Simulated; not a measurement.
Trial structure: GeF(CH3)3, start shape: square pyramidal with the centre at the apex.

```xyz
14

Ge     0.4684     0.0000     0.8716
F      2.0923     0.0000     0.1144
C      0.4684     1.7981     0.0332
H      0.4684     1.6937    -1.0518
H     -0.4214     2.3450     0.3450
H      1.3583     2.3450     0.3450
C     -1.3297     0.0000     0.0332
H     -1.2252     0.0000    -1.0518
H     -1.8766    -0.8898     0.3450
H     -1.8766     0.8898     0.3450
C      0.4684    -1.7981     0.0332
H      0.4684    -2.5621     0.8106
H     -0.4214    -1.9108    -0.5862
H      1.3583    -1.9108    -0.5862
```
Charge 0, spin multiplicity 1.

Q: Where does a relaxation with PBE0/def2-TZVP, restricted take it?

A: After 31 energy evaluations the energy has fallen by 129.8 kcal/mol and the intended bonds are there, in a shape that is tetrahedral. The end point (C3v): minimum.

Final distances Ge1–F2 1.759 Å, Ge1–C3 1.944 Å, Ge1–C7 1.944 Å, Ge1–C11 1.944 Å; angles at Ge1 105, 105, 105, 113, 113, 113°.

Bonds are judged by distance (1.2 times the sum of covalent radii, 1.32 for bridging hydrogen, 1.5 where pieces are held stiffly; atoms across a flat four-ring of two O, N, S or halogen bridges, and doubly bridged s-block atoms, are not joined).

The first relaxation and Hessian took very roughly 23 core-minutes.
